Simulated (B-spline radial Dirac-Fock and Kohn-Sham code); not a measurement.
The computed values come from a radial finite-basis atomic code: Dirac-Fock (average of configuration) total-energy differences with a finite nucleus, the Breit interaction including its frequency dependence, and self-energy and vacuum-polarisation corrections. Free neutral atoms.

Task: Order these X-ray lines by photon energy, lowest first.
A. Tl Lα2
B. Bi Lβ2
C. Os Lγ1
D. W Lγ2
E. No Lβ6
F. Am Lβ5

Result: A (10170.5 eV), D (11608.8 eV), C (12091.3 eV), B (12974.6 eV), F (18396.4 eV), E (19747.3 eV).
